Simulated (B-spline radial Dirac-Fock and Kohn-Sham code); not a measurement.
**X-ray form factors of californium in several charge states**

These are calculated numbers from a radial finite-basis atomic code; the model is Dirac-Fock orbitals of the configuration average with a finite nucleus.

Configurations: Cf³⁺ [Rn] 5f9; Cf⁴⁺ [Rn] 5f8; Cf⁵⁺ [Rn] 5f7; Cf⁷⁺ [Rn] 5f5. The first column is f₀ of Cf³⁺, the others are differences from it.

| s (Å⁻¹) | Cf³⁺ | Δ Cf⁴⁺ | Δ Cf⁵⁺ | Δ Cf⁷⁺ |
| --- | --- | --- | --- | --- |
| 0 | 95.000 | -1.000 | -2.000 | -4.000 |
| 0.1 | 91.595 | -0.761 | -1.554 | -3.208 |
| 0.2 | 83.384 | -0.331 | -0.726 | -1.662 |
| 0.3 | 74.046 | -0.075 | -0.195 | -0.558 |
| 0.4 | 65.791 | -0.001 | -0.016 | -0.103 |
| 0.5 | 59.044 | +0.014 | +0.028 | +0.044 |
| 0.7 | 48.854 | +0.031 | +0.068 | +0.153 |
| 0.9 | 41.398 | +0.019 | +0.041 | +0.098 |
| 1.1 | 35.672 | -0.005 | -0.010 | -0.020 |
| 1.4 | 28.990 | -0.014 | -0.031 | -0.071 |
